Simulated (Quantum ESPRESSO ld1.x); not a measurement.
Values are calculated unless marked as measured or tabulated.
At3+, configuration [Hg] 6d2 (not the ground configuration).

Code: ld1.x of Quantum ESPRESSO 7.5. Model: scalar-relativistic Kohn-Sham, exchange-only LDA, spin-unpolarised, spherical densities, point nucleus.

Energy parts (hartree):
total: -22843.911
kinetic: 26117.249
electron-nucleus: -57177.123
Hartree: 8605.088
exchange: -389.124

Orbitals (lengths in bohr, moments of r in powers of bohr; r(90%) holds 90 % of the orbital's charge):
| orbital | occ. | eigenvalue (hartree) | r(90%) | <r^4> |
|---|---|---|---|---|
| 1s | 2 | -3524.4205 | 0.0281 | 2.952e-07 |
| 2s | 2 | -639.9983 | 0.100 | 0.00004197 |
| 2p | 6 | -544.5351 | 0.0961 | 0.00003573 |
| 3s | 2 | -157.0827 | 0.244 | 0.001497 |
| 3p | 6 | -130.0128 | 0.252 | 0.001701 |
| 3d | 10 | -103.6703 | 0.237 | 0.001305 |
| 4s | 2 | -37.9243 | 0.520 | 0.03192 |
| 4p | 6 | -29.0605 | 0.563 | 0.04325 |
| 4d | 10 | -19.2033 | 0.604 | 0.05672 |
| 4f | 14 | -8.4117 | 0.657 | 0.08089 |
| 5s | 2 | -8.1117 | 1.12 | 0.6855 |
| 5p | 6 | -5.5435 | 1.28 | 1.177 |
| 5d | 10 | -2.6952 | 1.64 | 3.131 |
| 6s | 2 | -1.8506 | 2.58 | 19.44 |
| 6d | 2 | -0.6963 | 4.51 | 176.4 |

The highest occupied level is 6d at -18.948 eV. The density falls to 0.001 e/bohr^3 at r = 4.54 bohr. Summed over all electrons, <r^2> = 56.88 bohr^2, which gives a Langevin (diamagnetic) susceptibility term of -45 x 10^-6 cm^3/mol.

Run on one thread of a shared host, so times are rough (Intel(R) Xeon(R) Processor @ 2.60GHz): 0.76 s of CPU time, 0.79 s wall, 24 iterations on 2131 mesh points.
